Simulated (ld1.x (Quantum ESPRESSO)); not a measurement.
Values are calculated unless marked as measured or tabulated.
Pseudopotentials across the periodic table

Generated with ld1.x 7.5 (TM, RRKJ, ultrasoft, PAW), atompaw 4.2 or ONCVPSP 4.0.1. The cutoff is in Ry: for ld1.x and atompaw files where the sum of valence levels is converged to 10 mRy in a Bessel basis, for ONCV files where the hardest occupied wave has 1 mHa per electron of residual kinetic energy. The error is the largest all-electron minus pseudo excitation energy over each file’s own four to seven test configurations (ionisations up to +4, promotions, holes and added fractions of an electron), all of which were solved. The labels leave out finer settings (local radius, basis sizes, second energies), which also bear on the numbers. Spin-polarised tests are not counted. The rows are a selection from randomly drawn settings: files with unsolved tests, undetermined cutoffs or missed reference levels are left out.

A true bound ghost makes a file unfit for plane-wave use even where its test errors are small: the radial tests pick states by their node count and pass the ghost by.

| element | potential | cutoff (Ry) | largest error (meV) | bound ghosts |
| --- | --- | --- | --- | --- |
| C | PAW, PBE, non-relativistic, rc 1.40/2.25 (sp), local smoothed, core correction yes, reference 2s2 2p2 | 12 | +6.1 | none |
| C | RRKJ, PBE, non-relativistic, rc 1.20/1.50/1.65 (spd), local p, core correction yes, reference 2s2 2p0 | 50 | +106 | none |
| Mn | TM, PW91, scalar-relativistic, rc 2.65/3.25/1.90 (spd), local d, core correction no, reference 3d5 4s2 4p0 | 70 | -2678 | s, p |
| Br | ultrasoft, revPBE, scalar-relativistic, rc 1.35/1.45 (sp), local smoothed, core correction no, reference 4s2 4p5 | 21 | -85 | none |
| Pd | RRKJ, PW91, scalar-relativistic, rc 2.70/3.60/1.80/3.10 (spdf), local s, core correction yes, reference 4d10 5s0 5p0 | 50 | -1213 | none |
| Sb | TM semilocal, PBEsol, scalar-relativistic, rc 1.75/2.00/1.15 (spd), local s, core correction yes, reference 4d10 5s2 5p3 | 110 | -202 | none |
| Bi | PAW, PBEsol, scalar-relativistic, rc 2.00/2.45/1.80 (spd), local smoothed, core correction yes, reference 5d10 6s2 6p2 | 40 | -56 | none |
| Fr | TM, PBE, scalar-relativistic, rc 2.35/3.45/4.20 (spd), local smoothed, core correction yes, reference 6s2 6p6 6d1 7s0 7p0 | 25 | +1419 | none |

(1) Fill in the row for F: TM, PBE, scalar-relativistic, rc 0.85/0.85 (sp), local s, core correction yes, reference 2s2 2p4.

Results:

(1) cutoff 160 Ry, largest error +298 meV, bound ghosts: none.

Cost: 9 timed runs behind this needed 0.97 to 4.1 s of wall time each (median 2.7 s), on one thread (processor not recorded).
